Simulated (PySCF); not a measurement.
# Property card for `FC(F)(F)SC(F)(F)F`

Compound: C2F6S.
Bonds: F1–C2, C2–F3, C2–F4, C2–S5, S5–C6, C6–F7, C6–F8, C6–F9.

Structural features include: sulfide, CF3 group and C–F bond.

From PBE0-D3(BJ)/def2-TZVP geometry optimisation, gas phase (PySCF):

- Rotational constants A, B, C: 2.546, 0.969, 0.926 GHz

**PBE0/pcSseg-2 ground state and GIAO shieldings, non-relativistic (PySCF)**

* Dipole moment: 0.65 D
* HOMO energy: -8.80 eV
* LUMO energy: -0.98 eV
* HOMO–LUMO gap: 7.82 eV
* Lowest Hirshfeld atomic charge: -0.08 e on F1/F3/F4/F7/F8/F9
* Highest Hirshfeld atomic charge: +0.24 e on C2/C6
* 13C chemical shifts (computed TMS as zero) by class: 143.2 (C2/C6) ppm
* Isotropic shieldings of nuclei other than C and H, by class: 220 (F1/F3/F4/F7/F8/F9), 295 (S5) ppm
* Mayer bond orders between heavy atoms: F1–C2 1.07, C2–F3 1.05, C2–F4 1.07, C2–S5 1.04, S5–C6 1.04, C6–F7 1.07, C6–F8 1.07, C6–F9 1.05

Monoisotopic mass (most abundant isotopes): 169.9625 u.

The rotational constants make it an asymmetric top with κ = (2B − A − C)/(A − C) = -0.95, nearer the prolate limit (−1). The dipole matches unit charges of opposite sign 0.14 Å apart (1 e·Å = 4.8032 D). With B = h/(8π²I), that is 505.379 GHz u Å² over I, the principal moments of inertia are 198.5, 521.8 and 546.0 u Å² (most abundant isotopes); the inertial defect Ic − Ia − Ib is -174.3 u Å² (zero for a rigid planar frame, negative otherwise).

Geometry: PBE0-D3(BJ)/def2-TZVP; no solvent or vibrations. NMR classes are plain means over equivalent atoms (diastereotopic ones count apart unless rotation or inversion swaps them), as if these changed places fast; in this geometry the members of some classes differ.

The values belong to the conformer `[F:1][C:2]([F:3])([F:4])[S:5][C:6]([F:7])([F:8])[F:9]`: F1–C2–S5–C6 57°, C2–S5–C6–F7 -65°.

Wall-clock times with 9 atoms in the input: PBE0/pcSseg-2 NMR shielding, 1.7 min; PBE0-D3(BJ)/def2-TZVP geometry optimisation, 6.7 min. They ran on 2 threads of Intel Xeon at 2.5 GHz. Each time covers all that its run computed. The hosts were shared, so the times are rough.
